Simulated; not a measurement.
Reactions of CH6F2O2Si2 (`CO[SiH](F)O[SiH2]F`).

Isolated molecules relaxed with PBE0-D4/def2-TZVP; ΔE leaves out vibrations. CCSD(T)/CBS adds triple-zeta CCSD(T) − MP2 to the extrapolated MP2 energy (def2 sets, frozen cores). This one scheme is used for every species. Each species was taken in one conformer, which may not be the lowest.

Question: Order these by ΔE at CCSD(T)/CBS, lowest first. (Best estimate.)
A. `CO[SiH](F)O[SiH2]F` + `C[N](C)[AlH][Cl]` → `CO[SiH](F)O[SiH2]Cl` + `C[N](C)[AlH][F]`
B. `CO[SiH](F)O[SiH2]F` + `BNC` → `BN(C)[SiH2]F` + `CO[SiH](O)F`
C. `CO[SiH](F)O[SiH2]F` → `CO[Si]F` + `O[SiH2]F`
D. `CO[SiH](F)O[SiH2]F` + H₂ → `F[SiH2]O[SiH2]F` + CH₃OH
E. `CO[SiH](F)O[SiH2]F` + `C#C[SiH2]O` → `C#C[SiH](F)OC` + `O[SiH2]O[SiH2]F`

Answer: E (+5.4 kJ/mol), A (+27.0 kJ/mol), B (+73.9 kJ/mol), D (+104.7 kJ/mol), C (+271.9 kJ/mol).

Largest T1 diagnostic: 0.014, for `CO[Si]F`.

Wall-clock times of runs on species here: PBE0-D4/def2-TZVP vibrational analysis (12 runs), 0.15 s to 3.2 min each. They ran on 2 to 4 threads of Arm Neoverse V1 or Arm Neoverse V2 (where recorded). Some shared hosts; development build.
